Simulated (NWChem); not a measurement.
Species: C$_{2}$HCl$_{2}$ cation

```xyz
5

Cl    -0.1975    -2.0631     0.0000
C      0.3004    -0.5841     0.0000
C      0.7329     0.6412     0.0000
Cl    -0.2749     1.9971     0.0000
H      1.8318     0.7794     0.0000
```
Atoms are numbered in this order, from 1.

All runs: NWChem. All runs use the structure optimised with PBE0/def2-SVP.

Task: Taking PBE/pcseg-2 as the yardstick, which of these has the fewest basis functions while keeping “highest occupied level (eV)” within 0.05 eV of it: PBE/def2-SVP; PBE/aug-pcseg-1; PBE/STO-3G; PBE/pcseg-1?

Result: PBE/def2-SVP.
```csv
level,basis functions,highest occupied level (eV),relative time (rough)
PBE/STO-3G,29,-12.23,1
PBE/pcseg-1,69,-12.68,4
PBE/def2-SVP,69,-12.60,2
PBE/aug-pcseg-1,109,-12.61,10
PBE/pcseg-2,142,-12.60,20
```

The yardstick is one finite set, not the basis-set limit.
